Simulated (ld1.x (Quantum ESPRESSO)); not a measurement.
PBEsol PAW dataset for U (Z = 92), scalar-relativistic all-electron reference.

uranium, PAW, made with ld1.x (Quantum ESPRESSO) 7.5 (PBEsol, scalar-relativistic). Core [Xe] 4f14 5d10, reference 5f3 6s2 6p6 6d0 7s0 7p0 (charge +3). Waves: 6s (bound): rcut 1.85, rcutus 2.25 bohr; 7s (bound, empty): rcut 1.85, rcutus 2.25 bohr; 6p (bound): rcut 2.35, rcutus 2.65 bohr; 7p (bound, empty): rcut 2.35, rcutus 2.65 bohr; 6d (bound, empty): rcut 2.70, rcutus 2.85 bohr; 6d channel at -1.25 Ry: rcut 2.70, rcutus 2.85 bohr; 5f (bound): rcut 1.70, rcutus 1.85 bohr; 5f channel at 3.2 Ry: rcut 1.70, rcutus 1.85 bohr. Local part: all-electron potential smoothed inside 2.70 bohr (lloc = -1). Core correction: Bessel-smoothed model core inside 1.25 bohr. Augmentation charge: PSQ, inside the norm-conserving radii.

What the tests gave:

```json
{"Configuration tests": "test run stopped at test 1 of 7 (negative rho)", "Lowest eigenvalue of the overlap operator": "-33.43 (s channel); it is negative, so in a basis up to 400 Ry S is not positive definite and the file is unfit for use", "Density cutoff estimated by the generator": "203 Ry"}
```

The ghost test of this file was not conclusive. Its overlap operator is not positive definite in a basis up to 400 Ry (lowest eigenvalue s -33.43, p -0.05), so the file is unfit for use: the generalised eigenproblem breaks down once the basis is large enough, and its test numbers describe a broken file.

Generation and tests took about 1.4 s on one core of a shared server CPU.
